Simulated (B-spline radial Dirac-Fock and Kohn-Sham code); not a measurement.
Model: multi-electron Dirac-Fock with separately optimised hole states, Breit and Lamb-shift corrections added in first order. Program: an atomic code on a B-spline grid. Free neutral atoms.

Task: Order these X-ray lines by photon energy, lowest first.
A. Po Lβ15
B. Ac Lγ1
C. Yb Lγ3
D. Zn Kα2
E. Th Lβ3
F. Tc Kβ2'

Result: D (8614.7 eV), C (10143.7 eV), A (13310.5 eV), E (16424.0 eV), B (18401.2 eV), F (21004.0 eV).

Values without a named source are computed, but for edge energies of neutral atoms, which are taken from tables.
